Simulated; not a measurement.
## Molecular dynamics of Ge2H6

Input file:

```yaml
crystal:
  periodic: [false, false, false]
  atoms:
    - { symbol: Ge, position_ang: [0.081103, 0.014275, -0.059899] }
    - { symbol: H, position_ang: [0.681355, -0.173994, 1.341296] }
    - { symbol: H, position_ang: [1.325266, -0.069515, -1.003283] }
    - { symbol: H, position_ang: [-0.573043, 1.366247, -0.22649] }
    - { symbol: Ge, position_ang: [-1.242521, -1.967722, -0.846058] }
    - { symbol: H, position_ang: [-2.302985, -2.273057, 0.224707] }
    - { symbol: H, position_ang: [-1.845504, -1.855032, -2.235353] }
    - { symbol: H, position_ang: [-0.119723, -3.019675, -0.826978] }
basis:
  gaussian: { orbitals: def2-SVP }
hamiltonian:
  xc: hf
md:
  timestep: 0.5
  n_steps: 100
  ensemble: nve
  temperature: 700.0
  initial_velocities: maxwell_boltzmann
  seed: 296234
```

Run as:

```bash
$ dft run input.yaml --threads 1 --pin off --max-ram 2048MiB --backend cpu --events-out ev --progress --plain --runs-dir out
```

It goes on from the last frame of an earlier run, with new velocities.

Output, in part (one step line in 4, the closing report, with atoms numbered from 0):

```
md step     0: t =     0.00 fs  T =   700.0 K  F+E_penalty+E_count = -113027.49824599 eV  E_kin = 0.542892 eV  conserved = -113026.95535400 eV  (29 SCF iters)
md step     4: t =     2.00 fs  T =   565.2 K  F+E_penalty+E_count = -113027.39309230 eV  E_kin = 0.438349 eV  conserved = -113026.95474316 eV  (22 SCF iters)
md step     8: t =     4.00 fs  T =   396.5 K  F+E_penalty+E_count = -113027.26144540 eV  E_kin = 0.307479 eV  conserved = -113026.95396607 eV  (22 SCF iters)
md step    12: t =     6.00 fs  T =   389.4 K  F+E_penalty+E_count = -113027.25679938 eV  E_kin = 0.302040 eV  conserved = -113026.95475947 eV  (22 SCF iters)
md step    16: t =     8.00 fs  T =   363.6 K  F+E_penalty+E_count = -113027.23676209 eV  E_kin = 0.282028 eV  conserved = -113026.95473415 eV  (21 SCF iters)
md step    20: t =    10.00 fs  T =   295.2 K  F+E_penalty+E_count = -113027.18320361 eV  E_kin = 0.228967 eV  conserved = -113026.95423671 eV  (22 SCF iters)
md step    24: t =    12.00 fs  T =   321.8 K  F+E_penalty+E_count = -113027.20366828 eV  E_kin = 0.249575 eV  conserved = -113026.95409356 eV  (22 SCF iters)
md step    28: t =    14.00 fs  T =   473.4 K  F+E_penalty+E_count = -113027.32198389 eV  E_kin = 0.367153 eV  conserved = -113026.95483119 eV  (29 SCF iters)
md step    32: t =    16.00 fs  T =   543.6 K  F+E_penalty+E_count = -113027.37690032 eV  E_kin = 0.421562 eV  conserved = -113026.95533859 eV  (29 SCF iters)
md step    36: t =    18.00 fs  T =   427.5 K  F+E_penalty+E_count = -113027.28582435 eV  E_kin = 0.331533 eV  conserved = -113026.95429179 eV  (29 SCF iters)
md step    40: t =    20.00 fs  T =   378.8 K  F+E_penalty+E_count = -113027.24820225 eV  E_kin = 0.293809 eV  conserved = -113026.95439328 eV  (29 SCF iters)
md step    44: t =    22.00 fs  T =   396.1 K  F+E_penalty+E_count = -113027.26209335 eV  E_kin = 0.307193 eV  conserved = -113026.95490073 eV  (29 SCF iters)
md step    48: t =    24.00 fs  T =   340.1 K  F+E_penalty+E_count = -113027.21828222 eV  E_kin = 0.263758 eV  conserved = -113026.95452377 eV  (29 SCF iters)
md step    52: t =    26.00 fs  T =   299.3 K  F+E_penalty+E_count = -113027.18621014 eV  E_kin = 0.232130 eV  conserved = -113026.95407990 eV  (29 SCF iters)
md step    56: t =    28.00 fs  T =   402.9 K  F+E_penalty+E_count = -113027.26672442 eV  E_kin = 0.312502 eV  conserved = -113026.95422210 eV  (30 SCF iters)
md step    60: t =    30.00 fs  T =   597.4 K  F+E_penalty+E_count = -113027.41845595 eV  E_kin = 0.463328 eV  conserved = -113026.95512789 eV  (29 SCF iters)
md step    64: t =    32.00 fs  T =   655.3 K  F+E_penalty+E_count = -113027.46322190 eV  E_kin = 0.508245 eV  conserved = -113026.95497657 eV  (29 SCF iters)
md step    68: t =    34.00 fs  T =   624.4 K  F+E_penalty+E_count = -113027.43858364 eV  E_kin = 0.484278 eV  conserved = -113026.95430581 eV  (29 SCF iters)
md step    72: t =    36.00 fs  T =   659.1 K  F+E_penalty+E_count = -113027.46615867 eV  E_kin = 0.511160 eV  conserved = -113026.95499866 eV  (22 SCF iters)
md step    76: t =    38.00 fs  T =   600.5 K  F+E_penalty+E_count = -113027.42076156 eV  E_kin = 0.465734 eV  conserved = -113026.95502792 eV  (22 SCF iters)
md step    80: t =    40.00 fs  T =   417.7 K  F+E_penalty+E_count = -113027.27842674 eV  E_kin = 0.323977 eV  conserved = -113026.95444989 eV  (21 SCF iters)
md step    84: t =    42.00 fs  T =   275.6 K  F+E_penalty+E_count = -113027.16771602 eV  E_kin = 0.213712 eV  conserved = -113026.95400407 eV  (22 SCF iters)
md step    88: t =    44.00 fs  T =   298.5 K  F+E_penalty+E_count = -113027.18586388 eV  E_kin = 0.231472 eV  conserved = -113026.95439194 eV  (22 SCF iters)
md step    92: t =    46.00 fs  T =   377.4 K  F+E_penalty+E_count = -113027.24763934 eV  E_kin = 0.292664 eV  conserved = -113026.95497540 eV  (22 SCF iters)
md step    96: t =    48.00 fs  T =   382.5 K  F+E_penalty+E_count = -113027.25092983 eV  E_kin = 0.296642 eV  conserved = -113026.95428807 eV  (22 SCF iters)
md step   100: t =    50.00 fs  T =   460.7 K  F+E_penalty+E_count = -113027.31188019 eV  E_kin = 0.357323 eV  conserved = -113026.95455711 eV  (27 SCF iters)
Total energy: -113027.31188019 eV, -4153.6770989334 hartree
Atom 0 at     0.059550    -0.024442    -0.075427 Å, force     0.069101     0.706365    -1.796649 eV/Å
Atom 1 at     0.198691    -0.040707     1.389347 Å, force     0.252336    -0.078859     1.238886 eV/Å
Atom 2 at     1.411254     0.116714    -0.801221 Å, force    -0.014971     0.155967     0.210019 eV/Å
Atom 3 at    -0.859356     1.195488    -0.460146 Å, force     0.411769    -0.437828     0.157534 eV/Å
Atom 4 at    -1.205049    -1.934848    -0.832264 Å, force    -1.127508     0.435972     0.059660 eV/Å
Atom 5 at    -2.076086    -1.993843     0.467106 Å, force    -0.363057    -0.174845    -0.637131 eV/Å
Atom 6 at    -1.964023    -1.551266    -2.167590 Å, force     0.156069    -0.164447     0.829658 eV/Å
Atom 7 at    -0.692089    -3.330418    -1.028702 Å, force     0.616259    -0.442326    -0.061977 eV/Å
Dipole moment:     0.090613    -0.031964     0.009650 e Å
```

All steps were run. The conserved energy stayed within 0.18 meV per atom of its start (net change 0.1 meV per atom), so the integration is sound. A run of 0.05 ps of so small a system gives no equilibrium averages.

The same pairs are bonded in the first frame and the last. Pairs count as bonded within 1.25 times the sum of covalent radii (0.12 Å more for H–H).

Last frame:

```xyz
8
Properties=species:S:1:pos:R:3
Ge 0.060 -0.024 -0.075
H 0.199 -0.041 1.389
H 1.411 0.117 -0.801
H -0.859 1.196 -0.460
Ge -1.205 -1.935 -0.832
H -2.076 -1.994 0.467
H -1.964 -1.551 -2.168
H -0.692 -3.330 -1.029
```

The run took 4.3 min on 1 thread of Intel(R) Xeon(R) Platinum 8375C CPU @ 2.90GHz (Ice Lake), with other jobs on the host, peak memory 0.22 GiB.
